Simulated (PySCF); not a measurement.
C4H6ClF, SMILES C(/Cl)=C/[C@H](F)C. Heavy atoms are numbered as in [CH3:1][C@@H:2]([F:3])/[CH:4]=[CH:5]\[Cl:6]. Hydrogens are named by the atom that carries them.

Coordinates come from a PBE0-D3(BJ)/def2-SVP optimisation. The structure was generated by enumeration; whether it is a known compound was not checked. Other conformers were not sampled.

Level of theory: B3LYP/def2-TZVP run with PySCF.

ESP charges are fitted to the potential on shells at 1.4 to 2.0 van der Waals radii. Atomic charges (e), one atom of each kind:

```tsv
atom	IAO	ESP fit	Löwdin	Mulliken	meta-Löwdin
C1 (CH3)	-0.42	-0.57	-0.28	-0.33	-0.33
C2 (CH)	0.20	0.58	-0.36	0.21	0.22
F3	___	-0.31	0.11	-0.25	-0.33
C4 (CH)	___	-0.31	-0.18	-0.18	-0.13
C5 (CH)	-0.17	-0.19	-0.46	-0.06	-0.12
Cl6	___	-0.06	0.37	-0.10	-0.05
H on C1	___	0.17	0.13	0.11	0.11
H on C2	0.14	0.01	0.14	0.08	0.11
H on C4	0.17	0.18	0.16	0.13	0.14
H on C5	___	0.20	0.13	0.15	0.14
```

Some entries are withheld; supply them. (An estimate is asked for; the answer gives what the named calculation found.)


- F3, IAO: -0.34
- C4 (CH), IAO: -0.16
- Cl6, IAO: -0.03
- H on C1, IAO: 0.14
- H on C5, IAO: 0.17

Computed Mayer and Wiberg (Löwdin basis) orders of the bonds:
| bond | Mayer | Wiberg |
|---|---|---|
| C1–C2 | 0.96 | 1.26 |
| C2–F3 | 0.99 | 1.61 |
| C2–C4 | 1.00 | 1.18 |
| C4–C5 | 1.88 | 2.10 |
| C5–Cl6 | 1.11 | 1.71 |
